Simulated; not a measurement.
Reactions of AlClH₆SiSn, SMILES `[SiH3][Al]([Cl])[SnH3]`.

Gas-phase electronic energies from the program, PBE0-D4/def2-TZVP geometries. CCSD(T)/CBS is the MP2 limit (def2-TZVPP, def2-QZVPP) plus CCSD(T) − MP2 in def2-TZVPP, frozen cores. This one scheme is used for every species. Functionals use def2-TZVPP. Elements past krypton have def2 core potentials. For Sn outer-core shells are correlated without core-valence functions, which leaves a few kJ/mol of doubt a bond. One conformer a species, not always the lowest.

| reaction | PBE-D4 (kJ/mol) | ωB97X-V (kJ/mol) | ωB97M-V (kJ/mol) |
| --- | --- | --- | --- |
| `[SiH3][Al]([Cl])[SnH3]` + `N[SiH](O)F` → `N[SiH](F)[O][SnH3]` + `[SiH3][AlH][Cl]` | 25 | 4 | 8 |
| `[SiH3][Al]([Cl])[SnH3]` + `O[SiH3]` → `[SiH3][O][SnH3]` + `[SiH3][AlH][Cl]` | 30 | 9 | 13 |
| `[SiH3][Al]([Cl])[SnH3]` + `N=C=O` → `O=C=[N][SnH3]` + `[SiH3][AlH][Cl]` | 21 | -4 | 0 |
| `[SiH3][Al]([Cl])[SnH3]` + H₂S → `[SH][SnH3]` + `[SiH3][AlH][Cl]` | -2 | -13 | -12 |

Question: Give the CCSD(T)/CBS values in the same order. (Best estimate.)

Answer: Computed: 9, 14, 2, -9 kJ/mol.

Largest T1 diagnostic: 0.018, for `N=C=O`.

Wall times of runs on species here (3 to 11 atoms): PBE0-D4/def2-TZVPP single point (10 runs), 0.25 to 6 s each; PBE0-D4/def2-TZVP vibrational analysis (9 runs), 2.9 s to 2.4 min each. They ran on 2 to 4 threads of AMD EPYC 7R13 or Arm Neoverse V2 (where recorded). Some hosts were shared, and the program was a development build.
